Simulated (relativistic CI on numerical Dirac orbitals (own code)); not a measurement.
**One change at a time: Pu89+**

Base calculation: Dirac-Coulomb-Breit CI, separate exchange-only KLI orbitals for each configuration, a model potential for QED, unscaled Slater integrals.

Configurations in the expansion (outside the closed core 1s2): 2s2.2p, 2s.2p2, 2p3, 2s2.3s, 2s2.3p, 2p2.3s, 2s2.3d, 2p2.3p, 2p2.3d, 2s.2p.3s, 2s.2p.3p, 2s.2p.3d, 2s2.4s, 2s2.4p, 2s2.4d, 2s2.4f. Levels of other configurations are missing.

The lowest level and the first level of each name with at least 55 % of one term (blank where a level has no safe partner in the second run):

```tsv
Level	Base (eV)	Shift (eV)
2s2.2p 2P°_1/2	0.0	0.0
2s2.2p 2P°_3/2	4548.1	+7.4
2s.2p2 4P_3/2	4849.4	-2.5
2s.2p2 2D_5/2	4892.4	-2.2
2s.2p2 2D_3/2	5002.3	-1.8
2s.2p2 2P_1/2	5003.0	-1.9
2s.2p2 4P_5/2	9416.9	-2.6
2s.2p2 2S_1/2	9572.5	-2.5
2s.2p2 2P_3/2	9573.3	-2.0
2p3 4S°_3/2	9909.6	-2.5
2p3 2D°_5/2	9929.8	-2.2
2p3 2P°_1/2	10015.9	-4.0
2s2.3s 2S_1/2	19064.2	+11.6
2s2.3p 2P°_1/2	19197.9	+13.2
```

At this charge energies of transitions that change n are usually good to better than 1 %, and those within a shell (Δn = 0) to a few per cent.

Q: One thing was changed in a second run, which moved the levels as shown. Which?
A. one mean potential for all configurations
B. Breit term removed
C. configuration mixing switched off
D. QED terms removed

A: C. Configuration mixing switched off. Without mixing, levels that were pushed by configurations of the same parity and J return to their single-configuration places.

LS names give the leading component of a level, which can be under half, so a name can repeat, a term be missing and a line seem to break the LS rules.

Cost: two timed runs behind this took 0.41 s of wall time each, on one thread (processor not recorded).
